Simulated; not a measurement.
Gas-phase electronic energies from the program, PBE0-D4/def2-TZVP geometries. CCSD(T)/CBS is the MP2 limit (def2-TZVPP, def2-QZVPP) plus CCSD(T) − MP2 in def2-TZVPP, frozen cores. This one scheme is used for every species. Functionals use def2-TZVPP. B3LYP here is the variant with VWN-RPA as its local correlation; programs differ in this. Triplets are unrestricted, without spin–orbit coupling. For Ga outer-core shells are correlated without core-valence functions, which leaves a few kJ/mol of doubt a bond. Scalar relativity is left out up to krypton. Each species was taken in one conformer, which may not be the lowest.

Reaction (formal loss of a carbene): `C[CH2][Ga]([F])[SH]` → `[CH2]` (triplet) + `[CH3][Ga]([F])[SH]`

CCSD(T)/CBS gives +424.5 kJ/mol.

**Question.** Another level gave +430.3 kJ/mol. Which?
A. LC-ωPBE/def2-TZVPP
B. CCSD/def2-TZVPP
C. PBE-D4/def2-TZVPP
D. B3LYP/def2-TZVPP

**Answer.** C. PBE-D4 430.3, B3LYP 404.8, LC-ωPBE 410.1, CCSD/def2-TZVPP 400.7 kJ/mol.

Largest T1 diagnostic among the species: 0.013.

In def2-TZVPP, CCSD(T) changes the Hartree–Fock value by +138.7 kJ/mol (the triples alone add +11.4 kJ/mol) and MP2 changes it by +151.4 kJ/mol. From r2SCAN to r2SCAN0 (25 % exact exchange), in def2-TZVPP and without D4, ΔE moves by −4.3 kJ/mol.

CCSD(T)/CBS has its own doubt, a few kJ/mol and more with outer-core shells, so smaller differences from it don't rank the levels.

Wall-clock times of runs on species here (3 to 11 atoms): PBE-D4/def2-TZVPP single point (3 runs), 0.5 to 3.9 s each; PBE0-D4/def2-TZVPP single point (3 runs), 0.5 to 5.5 s each; PBE0-D4/def2-TZVP relaxation (3 runs), 2.4 to 90 s each; PBE0-D4/def2-TZVP vibrational analysis (3 runs), 1.9 s to 3.8 min each. They ran on 2 to 4 threads of AMD EPYC 7R13 or Arm Neoverse V1 (where recorded). Some hosts were shared, and the program was a development build.
